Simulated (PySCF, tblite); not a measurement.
Isomers of C4H11NSi2, one GFN2-xTB conformer each. Single-point energies are computed at PBE0/pcSseg-1 (PySCF, gas phase, no added dispersion term), electronic only.

```
                    SMILES  GFN2-xTB relative energy (kcal/mol)
C[C@H](C#N)C([SiH3])[SiH3]                                 39.3
      C#C[SiH2]CN(C)[SiH3]                                 49.9
      C=CN1[SiH2]CC[SiH2]1                                  0.0
```

Conformers: `[CH3:1][C@H:2]([C:3]#[N:4])[CH:5]([SiH3:6])[SiH3:7]` with C1–C2–C5–Si6 -174°; `[CH:1]#[C:2][SiH2:3][CH2:4][N:5]([CH3:6])[SiH3:7]` with C2–Si3–C4–N5 180°, Si3–C4–N5–C6 68°; `[CH2:1]=[CH:2][N:3]1[SiH2:4][CH2:5][CH2:6][SiH2:7]1` with C1–C2–N3–Si4 176°, C2–N3–Si4–C5 -170°, N3–Si4–C5–C6 -29°, Si4–C5–C6–Si7 36°, C5–C6–Si7–N3 -27°.

Task: What does PBE0/pcSseg-1 give for the same structures?

Result: 
```
                    SMILES  PBE0/pcSseg-1 E (Eh)  PBE0/pcSseg-1 (kcal/mol)  GFN2-xTB (kcal/mol)  point group
      C=CN1[SiH2]CC[SiH2]1            -792.25695                       0.0                  0.0           C1
C[C@H](C#N)C([SiH3])[SiH3]            -792.19911                      36.3                 39.3           C1
      C#C[SiH2]CN(C)[SiH3]            -792.15509                      63.9                 49.9           C1
```

Both levels put the same isomer lowest; measured from each level's own lowest isomer, the values differ by up to 14.0 kcal/mol (C#C[SiH2]CN(C)[SiH3]: 49.9 against 63.9). As drawn, the lowest has a C=C bond outside aromatic rings, which the highest lacks; the highest has a C≡C bond, which the lowest lacks.

Task: Which frontier levels, dipoles and rotational constants go with these structures?

Result: 
```tsv
SMILES	HOMO (eV, PBE0/pcSseg-1)	LUMO (eV)	dipole (D)	A, B, C (MHz)
C=CN1[SiH2]CC[SiH2]1	-6.13	0.54	1.58	2852, 1548, 1051
C[C@H](C#N)C([SiH3])[SiH3]	-8.63	0.07	3.85	1790, 1453, 1138
C#C[SiH2]CN(C)[SiH3]	-6.18	0.04	0.67	3925, 765.6, 714.1
```

Task: What happens when harmonic zero-point energies from GFN2-xTB frequencies are added?

Result: 
| SMILES | ZPE (kcal/mol) | electronic (kcal/mol) | with ZPE (kcal/mol) |
| --- | --- | --- | --- |
| C=CN1[SiH2]CC[SiH2]1 | 85.2 | 0.0 | 0.0 |
| C[C@H](C#N)C([SiH3])[SiH3] | 80.9 | 36.3 | 32.0 |
| C#C[SiH2]CN(C)[SiH3] | 81.2 | 63.9 | 59.9 |

The zero-point energies span 4.3 kcal/mol. The order is unchanged.

Wall times with 18 atoms in the input: PBE0/pcSseg-1 NMR shielding in PySCF (3 runs), 33 to 90 s each. They ran on one thread of various Arm Neoverse and Intel Xeon processors. The times give a sense of scale. The hosts were shared with other jobs, which can slow a run.
